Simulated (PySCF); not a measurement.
Match the calculated data to a structure.

All candidates are C8H18N2.

- Rotational structure: rotational constants A, B, C: 1.911, 0.949, 0.907 GHz [PBE0-D3(BJ)/def2-SVP]
- Dipole: 1.04 D [PBE0/pcSseg-1]
- NMR, other nuclei: isotropic shieldings of nuclei other than C and H, by class: 148 (1 N), 162 (1 N) ppm [GIAO PBE0/pcSseg-1]
- 13C NMR: chemical shifts (computed TMS as zero) by class: 59.8 (1 C), 54.8 (1 C), 46.1 (1 C), 43.1 (1 C), 30.9 (1 C), 26.5 (1 C), 13.5 (1 C), 12.1 (1 C) ppm [GIAO PBE0/pcSseg-1]
- 1H NMR: chemical shifts (computed TMS as zero) by class: 2.84 (1 H), 2.72 (1 H), 2.65 (1 H), 2.48 (1 H), 2.37 (1 H), 2.28 (3 H), 2.18 (1 H), 1.50 (1 H), 1.15 (1 H), 1.12 (3 H), 0.98 (1 H), 0.88 (3 H) ppm [GIAO PBE0/pcSseg-1]

The electronic properties come from PySCF, for the isolated species, density fitting. Levels stand in brackets. The structure is a single PBE0-D3(BJ)/def2-SVP conformer in the gas phase; no vibrational or solvent corrections. NMR values are class means; diastereotopic atoms form classes of their own.

Question: Which candidate is it?
A. `CNN(CC(C)C)C1CC1`
B. `CC[C@H](C)N(NC)C1CC1`
C. `CNN(C1CC1)C(C)(C)C`
D. `C=NN(CCC)C(C)(C)C`
E. `CC[C@@H](C)N1CCCN1C`

Answer: E. It is `CC[C@@H](C)N1CCCN1C`. Numbering: `[CH3:1][CH2:2][C@@H:3]([CH3:4])[N:5]1[CH2:6][CH2:7][CH2:8][N:9]1[CH3:10]`. Its formula, C8H18N2, gives 1 degree of unsaturation: 1 ring and 0 π bonds in the structure found. 8 carbons fall into 8 classes; from least to most shielded: chain sp3 carbon bound to nitrogen [C3] (59.8 ppm), ring sp3 carbon bound to nitrogen [C8] (54.8 ppm), N-methyl carbon [C10] (46.1 ppm), ring sp3 carbon bound to nitrogen [C6] (43.1 ppm), chain CH2 carbon [C2] (30.9 ppm), ring CH2 carbon [C7] (26.5 ppm), methyl carbon [C1] (13.5 ppm), methyl carbon [C4] (12.1 ppm). Hydrogen classes from least to most shielded: 1 H on an sp3 carbon bound to nitrogen, C3 (2.84 ppm), 1 H on an sp3 carbon bound to nitrogen, C6 (2.72 ppm), 1 H on an sp3 carbon bound to nitrogen, C8 (2.65 ppm), 1 H on an sp3 carbon bound to nitrogen, C8 (2.48 ppm), 1 H on an sp3 carbon bound to nitrogen, C6 (2.37 ppm), 3 H on an N-methyl carbon, C10 (2.28 ppm), 1 H on a ring CH2 carbon, C7 (2.18 ppm), 1 H on a ring CH2 carbon, C7 (1.50 ppm), 1 H on a chain CH2 carbon, C2 (1.15 ppm), 3 H on a methyl carbon, C1 (1.12 ppm, a mean of values up to 0.8 ppm apart in this geometry), 1 H on a chain CH2 carbon, C2 (0.98 ppm), 3 H on a methyl carbon, C4 (0.88 ppm, a mean of values up to 1.1 ppm apart in this geometry). The other shieldings belong to: 148 ppm, hydrazine nitrogen [N5]; 162 ppm, hydrazine nitrogen [N9]. The optimised geometry has point group C1 and is an asymmetric top.

The others, at the same levels:
- `CNN(CC(C)C)C1CC1` fails: it has 6 carbon classes against 8; its computed 13C shifts are 67.4 (1 C), 38.5 (1 C), 38.2 (1 C), 26.4 (1 C), 21.8 (2 C), 7.9 (2 C) ppm, 1H shifts are 2.67 (3 H), 2.02 (2 H), 1.95 (1 H), 1.25 (1 H), 0.85 (6 H), 0.82 (1 H), 0.55 (2 H), 0.46 (2 H) ppm and rotational constant A is 1.828 GHz (against 1.911 GHz).
- `CNN(C1CC1)C(C)(C)C` fails: it has 5 carbon classes against 8; its computed 13C shifts are 59.3 (1 C), 41.0 (1 C), 33.2 (1 C), 26.9 (3 C), 7.9 (2 C) ppm, 1H shifts are 2.61 (3 H), 1.70 (1 H), 1.15 (1 H), 1.07 (9 H), 0.78 (2 H), 0.40 (2 H) ppm and rotational constant A is 1.582 GHz (against 1.911 GHz).
- `CC[C@H](C)N(NC)C1CC1` fails: its computed 13C shifts are 61.4 (1 C), 39.0 (1 C), 35.1 (1 C), 28.9 (1 C), 13.4 (1 C), 12.7 (1 C), 11.6 (1 C), 4.5 (1 C) ppm, 1H shifts are 2.60 (3 H), 2.34 (1 H), 1.67 (1 H), 1.64 (1 H), 0.96 (1 H), 0.95 (3 H), 0.92 (1 H), 0.87 (3 H), 0.77 (1 H), 0.61 (1 H), 0.30 (1 H), 0.18 (1 H) ppm and rotational constant A is 1.476 GHz (against 1.911 GHz).
- `C=NN(CCC)C(C)(C)C` fails: it has 6 carbon classes against 8; its computed 13C shifts are 109.7 (1 C), 58.6 (1 C), 45.9 (1 C), 29.1 (3 C), 21.5 (1 C), 12.0 (1 C) ppm, 1H shifts are 5.80 (1 H), 5.63 (1 H), 2.74 (2 H), 1.28 (2 H), 1.18 (9 H), 0.87 (3 H) ppm and rotational constant A is 1.733 GHz (against 1.911 GHz).

Each candidate is one conformer, not necessarily the lowest. The conformers computed, where there is a choice (atom-mapped SMILES and torsion angles):
- `[CH3:1][NH:2][N:3]([CH2:4][CH:5]([CH3:6])[CH3:7])[CH:8]1[CH2:9][CH2:10]1`: C1–N2–N3–C4 -148°, N2–N3–C4–C5 67°, N3–C4–C5–C6 -173°, N2–N3–C8–C9 -87°
- `[CH3:1][NH:2][N:3]([CH:4]1[CH2:5][CH2:6]1)[C:7]([CH3:8])([CH3:9])[CH3:10]`: C1–N2–N3–C4 -97°, N2–N3–C4–C5 75°, N2–N3–C7–C8 -178°
- `[CH3:1][CH2:2][C@H:3]([CH3:4])[N:5]([NH:6][CH3:7])[CH:8]1[CH2:9][CH2:10]1`: C1–C2–C3–C4 -171°, C2–C3–N5–N6 69°, C3–N5–N6–C7 -141°, C3–N5–C8–C9 142°
- `[CH2:1]=[N:2][N:3]([CH2:4][CH2:5][CH3:6])[C:7]([CH3:8])([CH3:9])[CH3:10]`: C1–N2–N3–C4 10°, N2–N3–C4–C5 -88°, N3–C4–C5–C6 176°, N2–N3–C7–C8 149°

The conformers of `CC[C@@H](C)N1CCCN1C` aren't listed.

Wall-clock times with 28 atoms in the input: PBE0/pcSseg-1 NMR shielding (5 runs), 57 s to 2 min each; PBE0-D3(BJ)/def2-SVP geometry optimisation (5 runs), 4.3 to 6.7 min each. They ran on one thread of various AMD EPYC and Arm Neoverse processors. The times give a sense of scale, and aren't a controlled comparison. The hosts were shared with other jobs.
